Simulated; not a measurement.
Isoelectronic series with 5 electrons, all held in the configuration [He] 2s2 2p1, which need not be the ground one along the series. Calculated with a radial shooting solver on a logarithmic mesh with Libxc functionals: scalar-relativistic Kohn-Sham, r2SCAN, spin-polarised, spherical densities, finite nucleus; open shells are filled with parallel spins first (spin-orbit coupling, left out, can overturn this in heavy ions); meta-GGA in the generalised Kohn-Sham scheme; Fermi nuclear charge, rms radius of each element as measured or else 0.836 A^(1/3) + 0.57 fm. Total energies (hartree) and orbital eigenvalues (hartree) (* marks an orbital that is empty in some or all of the ions):

ion    E (hartree)   2p down*      2p up    2s down      2s up
B        -24.62923   -0.09479   -0.14806   -0.32489   -0.38650
Al8+    -204.24204  -11.00785  -11.31917  -12.20587  -12.47203
Sc16+   -562.26993  -38.05460  -38.62691  -40.35133  -40.81488
Cu24+  -1102.55074  -81.35220  -82.18643  -85.12097  -85.78530
Rb32+  -1831.10652  -141.1583  -142.2553  -147.1581  -148.0286
Rh40+  -2756.44421  -217.8308  -219.1917  -227.3905  -228.4745
I48+   -3890.06745  -311.8291  -313.4551  -327.0902  -328.3969
Pm56+   -5247.2450  -423.7181  -425.6104  -447.9667  -449.5074
Tm64+   -6848.1167  -554.1747  -556.3347  -592.3040  -594.0929
Ir72+   -8719.5179  -703.9968  -706.4258  -763.1821  -765.2366
At80+  -10897.5841  -874.1135  -876.8133  -964.8102  -967.1516
Md96+  -16391.7309  -1279.690  -1282.943  -1486.333  -1489.333

Estimate the row of Np88+.

Answer. E (hartree) -13431.6087; 2p down* -1065.600; 2p up -1068.573; 2s down -1203.042; 2s up -1205.697.

Timing: 13 timed runs behind this took 0.07 to 0.12 s of wall time each (median 0.08 s), on one thread (processor not recorded).
